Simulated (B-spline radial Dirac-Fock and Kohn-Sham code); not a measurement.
**Energy-loss ionisation edge N1 of Hs**

System: neutral hassium in the configuration [Rn] 5f14 6d6 7s2 (predicted ground configuration). Method: the first Born approximation with generalised oscillator strengths from a Dirac-Hartree-Slater potential (longitudinal and transverse terms; continuum final states only, so no white lines or fine structure). Computed with a radial B-spline solver. The edge is taken at 2601.0 eV (orbital energy of the model).

Partial cross sections σ(β, Δ) in barn, integrated over a window Δ above the edge and up to the collection semi-angle β, for parallel illumination:

| E₀ (kV) | β (mrad) | Δ = 25 eV | Δ = 50 eV | Δ = 100 eV | Δ = 200 eV | Δ = 300 eV |
| --- | --- | --- | --- | --- | --- | --- |
| 60 | 10 | 0.255 | 0.497 | 0.957 | 1.78 | 2.50 |
| 60 | 20 | 0.844 | 1.65 | 3.19 | 5.98 | 8.42 |
| 60 | 50 | ? | ? | ? | ? | ? |
| 80 | 50 | 2.80 | 5.58 | 10.9 | 20.9 | 29.8 |
| 100 | 100 | 4.69 | 9.50 | 19.2 | 38.9 | 56.8 |
| 120 | 5 | 0.137 | 0.267 | 0.514 | 0.955 | 1.34 |
| 120 | 10 | 0.464 | 0.905 | 1.74 | 3.26 | 4.58 |
| 120 | 20 | 1.20 | 2.35 | 4.55 | 8.59 | 12.2 |
| 120 | 50 | 2.78 | 5.54 | 10.9 | 21.0 | 30.2 |
| 200 | 5 | 0.235 | 0.457 | 0.879 | 1.64 | 2.30 |
| 200 | 10 | 0.672 | 1.31 | 2.54 | 4.77 | 6.74 |
| 200 | 20 | 1.39 | 2.74 | 5.32 | 10.1 | 14.4 |
| 200 | 100 | 4.10 | 8.26 | 17.0 | 35.7 | 53.1 |
| 300 | 10 | 0.860 | 1.68 | 3.26 | 6.16 | 8.74 |

Q: Give the row for 60 kV and 50 mrad.

A: 2.76 b for 25 eV, 5.47 b for 50 eV, 10.7 b for 100 eV, 20.4 b for 200 eV, 29.0 b for 300 eV.
